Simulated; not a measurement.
Gas-phase electronic energies from the program, PBE0-D4/def2-TZVP geometries. CCSD(T)/CBS adds triple-zeta CCSD(T) − MP2 to the extrapolated MP2 energy (def2 sets, frozen cores). DFT in def2-TZVPP. For Ga, Ti outer-core shells are correlated without core-valence functions, which leaves a few kJ/mol of doubt a bond. Scalar relativity is left out up to krypton. Each species was taken in one conformer, which may not be the lowest.

`C[CH](C)[Ga]([OH])[OH]` + `[OH][Ti]([OH])([OH])[OH]` → `CC(C)[O][Ti]([OH])([OH])[OH]` + `[OH][GaH][OH]`  (substitution at a C–Ga bond)

`C[CH](C)[Ga]([OH])[OH]`:

Cartesian coordinates in Å:
```
C -1.255 -1.091 0.559
C -0.539 -0.137 -0.393
C -1.076 1.285 -0.288
Ga 1.413 -0.224 -0.138
O 2.254 -1.787 0.056
O 2.565 1.150 -0.058
H -0.884 -2.114 0.473
H -2.331 -1.105 0.352
H -1.134 -0.785 1.603
H -0.699 -0.495 -1.417
H -0.607 1.961 -1.008
H -0.918 1.704 0.710
H -2.155 1.307 -0.477
H 3.201 -1.684 0.171
H 2.163 2.016 -0.145
```

`[OH][Ti]([OH])([OH])[OH]`:

Z-matrix (Å, degrees):
```
Ti
O 1 1.801
O 1 1.801 2 110.0
O 1 1.801 2 108.5 3 -120.3
O 1 1.801 2 109.9 3 119.4
H 2 0.958 1 129.5 3 -107.1
H 3 0.958 1 129.5 2 -12.2
H 4 0.958 1 129.5 2 132.5
H 5 0.958 1 129.5 2 107.1
```

`CC(C)[O][Ti]([OH])([OH])[OH]`:

Z-matrix (Å, degrees):
```
C
C 1 1.516
O 1 1.408 2 109.7
C 1 1.517 2 112.4 3 122.8
Ti 1 3.043 2 101.6 3 18.3
H 1 1.098 2 108.9 3 -116.1
H 2 1.093 1 110.7 3 175.9
H 2 1.093 1 110.0 3 -64.4
H 2 1.091 1 110.5 3 55.6
H 4 1.092 1 110.6 2 -179.6
H 4 1.093 1 110.1 2 -59.5
H 4 1.092 1 110.7 2 60.4
O 5 1.809 1 116.8 2 -57.5
O 5 1.809 1 94.4 2 56.9
O 5 1.806 1 115.7 2 169.9
H 13 0.958 5 127.9 1 -152.5
H 14 0.958 5 128.5 1 -107.5
H 15 0.957 5 130.0 1 27.1
```

`[OH][GaH][OH]`:

```xyz
6

O     0.697    1.236   -0.089
Ga   -0.376   -0.138    0.304
O    -0.053   -1.564   -0.705
H     0.552    2.025    0.436
H    -1.478   -0.142    1.389
H     0.657   -1.417   -1.335
```

Problem. Is it downhill or uphill in electronic energy at CCSD(T)/CBS, and by how much? (An estimate is asked.)

Solution. The calculation gave: Uphill: ΔE = +8.4 kcal/mol.

Problem. What do these levels give: PBE-D4, ωB97X-V, ωB97M-V, B2PLYP, r2SCAN, PBE0, HF/def2-TZVPP, MP2/def2-TZVPP, CCSD(T)/def2-TZVPP, SCS-MP2/def2-QZVPP, HF/CBS(def2), CCSD/CBS(def2)? (Estimate.)

Solution. The program gave: PBE-D4 7.6, ωB97X-V 6.3, ωB97M-V 7.3, B2PLYP 7.0, r2SCAN 6.9, PBE0 8.1, HF/def2-TZVPP 4.5, MP2/def2-TZVPP 8.6, CCSD(T)/def2-TZVPP 7.0, SCS-MP2/def2-QZVPP 8.2, HF/CBS(def2) 4.1, CCSD/CBS(def2) 8.9 kcal/mol.

Largest T1 diagnostic among the species: 0.024, so the coupled-cluster value is less sure than usual.

In def2-TZVPP, CCSD(T) changes the Hartree–Fock value by +2.5 kcal/mol (the triples alone add −0.4 kcal/mol) and MP2 changes it by +4.1 kcal/mol.

Wall-clock times of runs on species here (6 to 18 atoms): PBE0-D4/def2-TZVPP single point (4 runs), 1.1 to 6.5 s each on 2 to 4 threads, plus one NVIDIA H100 GPU for 2 of the runs; wB97X-V/def2-TZVPP single point (4 runs), 2.8 to 8.5 s each on 2 to 4 threads, plus one NVIDIA H100 GPU for 2 of the runs; wB97M-V/def2-TZVPP single point (4 runs), 3.7 to 12 s each on 2 to 4 threads, plus one NVIDIA H100 GPU for 2 of the runs; B97M-V/def2-TZVPP single point (3 runs), 3.2 to 9 s each on 4 threads, plus one NVIDIA H100 GPU for one of the runs; CCSD(T)/def2-TZVPP single point (4 runs), 10 s to 4.4 min each on 2 to 4 threads, plus one NVIDIA H100 GPU for 2 of the runs; PBE0-D4/def2-TZVP vibrational analysis (2 runs), 31 s to 2.1 min each on 4 threads. They ran on various AMD EPYC and Arm Neoverse processors. The hosts and some GPUs were shared, and the program was a development build.
